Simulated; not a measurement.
Q: Ionisation of neutral americium, [Rn] 5f7 7s2, to [Rn] 5f7 7s1 as the strength of local exchange is varied. Calculated with a radial shooting solver on a logarithmic mesh with Libxc functionals: Dirac Kohn-Sham, Slater X-alpha exchange (alpha = 2/3 is LDA exchange), no correlation, spin-unpolarised, spherical densities, point nucleus; open shells are shared between the two j in proportion to 2j + 1.

alpha  E(Am) (hartree)  exchange (hartree)  IE (eV)  -e of the level emptied (eV)  <r> of it (bohr)
0.656      -30487.9135           -475.1963    5.731                 3.208 (7s1/2)             4.145
0.683      -30507.4785           -495.0905    5.856                 3.318 (7s1/2)             4.118
0.886      -30655.0021           -645.4979    6.873                 4.246 (7s1/2)             3.911
0.918      -30678.3251           -669.3415    7.044                 4.405 (7s1/2)             3.879
?          -30495.8829           -483.2982    5.782                 3.253 (7s1/2)             4.134

Which alpha was used in the last row?

A: alpha = 0.667. NIST Atomic Spectra Database: 5.974 eV (measured). The Delta-SCF value meets it near alpha = 0.71. Spin polarisation and multiplet splitting are left out, so open shells lie too high by an amount that depends on their filling. Sharing an open shell by 2j + 1 raises it above the true ground level by a part of the spin-orbit splitting, which enters the differences from NIST.

Beside tabulated values, note that spin-unpolarised runs miss the spin-polarisation part of the exchange energy of open shells.

Cost: 10 timed runs behind this needed 0.24 to 0.31 s of wall time each (median 0.24 s), on one thread (processor not recorded).
